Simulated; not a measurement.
Reactions of `NCNCO`.

Calculated with an electronic-structure code (gas phase, PBE0-D4/def2-TZVP geometries, no zero-point term in ΔE). CCSD(T)/CBS is the MP2 limit (def2-TZVPP, def2-QZVPP) plus CCSD(T) − MP2 in def2-TZVPP, frozen cores. This one scheme is used for every species, atoms too. Functionals use def2-TZVPP. Open shells (•) are unrestricted, without spin–orbit coupling. Spin–orbit coupling would lower the free atoms: a little for C, O. One conformer a species, not always the lowest.

| reaction | r2SCAN-D4 (kJ/mol) |
| --- | --- |
| `NCNCO` + `CNC` → `CN(C)CO` + `NCN` | -3 |
| `NCNCO` + H₂ → `CNCN` + H₂O | -68 |
| `NCNCO` + H₂O → `OCNCO` + NH₃ | -6 |
| `NCNCO` → `COC(N)N` | -8 |
| `NCNCO` → 2 C• + 8 H• + 2 N• + O• | 4776 |
| `NCNCO` + `O[SiH2]F` → `OC[SiH](O)F` + `NCN` | -20 |
| `NCNCO` → `CNC(N)O` | -21 |
| `NCNCO` + NH₃ → `NCNCN` + H₂O | 10 |
| `NCNCO` + H₂ → `CNCO` + NH₃ | -67 |

(1) Give the CCSD(T)/CBS values in the same order. (Best estimate.)

Largest T1 diagnostic: 0.011, for `OC[SiH](O)F`.

## Answers

(1) Computed: -5, -78, 0, -4, 4794, -19, -21, 3, -71 kJ/mol.

Wall times of runs on species here: CCSD(T)/def2-TZVPP single point (15 runs), 0.1 s to 8.4 min each. They ran on 2 to 4 threads of various AMD EPYC, Arm Neoverse and Intel Xeon processors (where recorded). Some shared hosts; development build.
